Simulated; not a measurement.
Consider the substitution at a C–C bond: `C/C(F)=C(\F)C(F)(F)F` + `C=CCS` → `C=CCSC(F)(F)F` + `C/C(F)=C\F`.

Gas-phase electronic energies from the program, PBE0-D4/def2-TZVP geometries. CCSD(T)/CBS adds triple-zeta CCSD(T) − MP2 to the extrapolated MP2 energy (def2 sets, frozen cores). Double bonds are as drawn, so ΔE can hold a change between cis and trans. DFT in def2-TZVPP. Each species was taken in one conformer, which may not be the lowest.

```json
{"species": "`C/C(F)=C(\\F)C(F)(F)F`", "PBE0 energy (Eh)": "-653.05042"}
{"species": "`C=CCS`", "PBE0 energy (Eh)": "-515.86228"}
{"species": "`C=CCSC(F)(F)F`", "PBE0 energy (Eh)": "-852.73181"}
{"species": "`C/C(F)=C\\F`", "PBE0 energy (Eh)": "-316.17862"}
```

Q: Work out ΔE.

A: ΔE = (-852.73181) + (-316.17862) − (-653.05042) − (-515.86228) = 0.00227 Eh = +6.0 kJ/mol. CCSD(T)/CBS gives +3.2 kJ/mol.

Largest T1 diagnostic among the species: 0.012.

In def2-TZVPP, CCSD(T) changes the Hartree–Fock value by −6.1 kJ/mol (the triples alone add −2.0 kJ/mol) and MP2 changes it by −9.1 kJ/mol. From PBE to PBE0 (25 % exact exchange), in def2-TZVPP and without D4, ΔE moves by +4.2 kJ/mol.

Wall-clock times of runs on species here: PBE0-D4/def2-TZVP vibrational analysis (3 runs), 87 s to 2.8 min each. They ran on 2 threads of AMD EPYC 7R13 (where recorded), plus one NVIDIA H100 GPU for one of the runs. Some shared hosts and GPUs; development build.
